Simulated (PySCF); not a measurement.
Isomers of C4H10OSi2, one GFN2-xTB conformer each. Single-point energies are computed at PBE0/pcSseg-1 (PySCF, gas phase, no added dispersion term), electronic only.

Question: Rank them by PBE0/pcSseg-1 energy, lowest first (kcal/mol).
A. `[CH2:1]=[CH:2][C@@H:3]1[CH2:4][Si@@H:5]([OH:6])[SiH2:7]1` with C1–C2–C3–C4 -138°, C4–Si5–O6–H 47°
B. `[CH:1]#[C:2][Si@@H:3]([OH:4])[CH2:5][CH2:6][SiH3:7]` with C2–Si3–O4–H -56°, C2–Si3–C5–C6 49°, Si3–C5–C6–Si7 180°

Answer: A (0.0), B (7.5).

As drawn, the lower has a four-membered ring, an Si–Si bond and a C=C bond outside aromatic rings, which the higher lacks; the higher has a C≡C bond, which the lower lacks. GFN2-xTB itself gives, in the same order: 0.0, 9.0. Both levels put the same isomer lowest.

Q: Which frontier levels, dipoles and rotational constants go with these structures?

A: 
| SMILES | HOMO (eV, PBE0/pcSseg-1) | LUMO (eV) | dipole (D) | A, B, C (MHz) |
| --- | --- | --- | --- | --- |
| C=C[C@@H]1C[Si@@H](O)[SiH2]1 | -6.76 | -0.69 | 1.31 | 3912, 1015, 885.9 |
| C#C[Si@@H](O)CC[SiH3] | -7.83 | -0.27 | 1.58 | 2712, 812.4, 660.5 |

Run times: of two timed runs behind this (PBE0/pcSseg-1 NMR shielding; inputs of 17 atoms), the shorter needed 63 s of wall time and the longer 1.8 min, on one thread of Arm Neoverse N1 or Intel Xeon at 2.5 GHz. The hosts were shared with other jobs, which can slow a run.
